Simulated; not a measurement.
All-electron atom: Ra XXVI in [Kr] 4d10 4f14 5s2 5p1 (the NIST ground configuration). All-electron calculation, non-relativistic Kohn-Sham, LDA (Slater exchange, Perdew-Wang correlation), spin-unpolarised, spherical densities, point nucleus; relativity is left out, which matters for an element this heavy. Program: a radial shooting solver on a logarithmic mesh with Libxc functionals.

Normalised radial functions P(r) = r R(r), r in bohr:

| r | 3d | 4p | 5p |
|---|---|---|---|
| 0.0009653 | 0.0000 | 0.0032 | 0.0018 |
| 0.001257 | 0.0001 | 0.0053 | 0.0029 |
| 0.001637 | 0.0002 | 0.0088 | 0.0049 |
| 0.002131 | 0.0003 | 0.0146 | 0.0081 |
| 0.002775 | 0.0007 | 0.0241 | 0.0134 |
| 0.003613 | 0.0016 | 0.0393 | 0.0218 |
| 0.004705 | 0.0034 | 0.0635 | 0.0353 |
| 0.006127 | 0.0072 | 0.1011 | 0.0561 |
| 0.007978 | 0.0151 | 0.1576 | 0.0874 |
| 0.01039 | 0.0311 | 0.2393 | 0.1327 |
| 0.01353 | 0.0628 | 0.3509 | 0.1945 |
| 0.01761 | 0.1235 | 0.4902 | 0.2715 |
| 0.02293 | 0.2348 | 0.6407 | 0.3542 |
| 0.02986 | 0.4278 | 0.7597 | 0.4186 |
| 0.03889 | 0.7380 | 0.7725 | 0.4225 |
| 0.05063 | 1.1881 | 0.5850 | 0.3133 |
| 0.06593 | 1.7525 | 0.1371 | 0.0591 |
| 0.08585 | 2.3161 | -0.4987 | -0.2938 |
| 0.1118 | 2.6680 | -1.0349 | -0.5724 |
| 0.1456 | 2.5896 | -1.0428 | -0.5250 |
| 0.1895 | 2.0317 | -0.2805 | -0.0345 |
| 0.2468 | 1.2239 | 0.9307 | 0.6256 |
| 0.3214 | 0.5313 | 1.7996 | 0.8495 |
| 0.4185 | 0.1539 | 1.7810 | 0.2545 |
| 0.5449 | 0.0269 | 1.1111 | -0.7897 |
| 0.7096 | 0.0025 | 0.4354 | -1.4078 |
| 0.9239 | 0.0001 | 0.0989 | -1.1577 |
| 1.203 | 0.0000 | 0.0113 | -0.5154 |
| 1.567 | 0.0000 | 0.0005 | -0.1164 |
| 2.04 | 0.0000 | 0.0000 | -0.0115 |

3d: eigenvalue -3758.3 eV, 0 radial nodes, <r> = 0.148 bohr, 90 % of the charge inside 0.228 bohr. 4p: eigenvalue -1419.8 eV, 2 radial nodes at r = 0.0701, 0.202 bohr, <r> = 0.385 bohr, 90 % of the charge inside 0.553 bohr. 5p: eigenvalue -679.07 eV, 3 radial nodes at r = 0.0691, 0.192, 0.447 bohr, <r> = 0.757 bohr, 90 % of the charge inside 1.06 bohr.

Run time: the run behind this took 0.09 s of wall time on one thread (processor not recorded).
